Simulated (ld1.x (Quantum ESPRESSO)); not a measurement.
## PBE RRKJ dataset for francium, scalar-relativistic all-electron reference.

ld1.x (Quantum ESPRESSO) 7.5 input, shortened:

```
&input
   title='Fr', zed=87., rel=1, dft='PBE', iswitch=3,
   config='[Rn] 5f-2 6d0 7s0 7p0'
 /
 &inputp
   pseudotype=2, tm=.false., rho0=0.01, lloc=2,
   nlcc=.true., rcore=1.35
 /
4
6S  1  0   2.00   0.00  1.70  1.70  0.0
6P  2  1   6.00   0.00  2.60  2.60  0.0
5F  4  3  -2.00  -0.10  3.85  3.85  0.0
6D  3  2   0.00   0.00  4.20  4.20  0.0
 &test
   configts(1)='6s2 6p6 6d0 7s0 7p0'
 /
```

All-electron outer shells of the reference configuration (PBE, scalar-relativistic, ld1.x):

```json
{"shell": "5d", "level (eV)": "-62.92", "outermost node (bohr)": "0.47", "outermost maximum (bohr)": "0.90"}
{"shell": "6s", "level (eV)": "-33.74", "outermost node (bohr)": "0.88", "outermost maximum (bohr)": "1.58"}
{"shell": "6p", "level (eV)": "-17.41", "outermost node (bohr)": "1.01", "outermost maximum (bohr)": "1.93"}
{"shell": "7s", "level (eV)": "-5.94", "outermost node (bohr)": "2.10", "outermost maximum (bohr)": "4.14"}
{"shell": "6d", "level (eV)": "-4.06", "outermost node (bohr)": "1.28", "outermost maximum (bohr)": "3.27"}
{"shell": "7p", "level (eV)": "-3.34", "outermost node (bohr)": "2.70", "outermost maximum (bohr)": "5.52"}
```

Calculated quality:

```
Cutoffs needed           : 50 Ry and 60 Ry (the cutoffs (Ry, on a coarse ladder) from which the occupation-weighted sum of valence levels, in a spherical-Bessel basis at the reference potential, stays within 10 and 1 mRy of its value at 400 Ry)
Ghost test               : no extra level below or beside the all-electron valence levels (s, p, f, d tested) (spherical-Bessel basis up to 400 Ry, 20 bohr box)
Largest excitation error : +616 meV (all-electron minus pseudo) for 6s1 6p6 6d0 7s1 7p0, out of 7 test configurations
```

Generation and tests took about 2.2 s on one core of a shared server CPU.
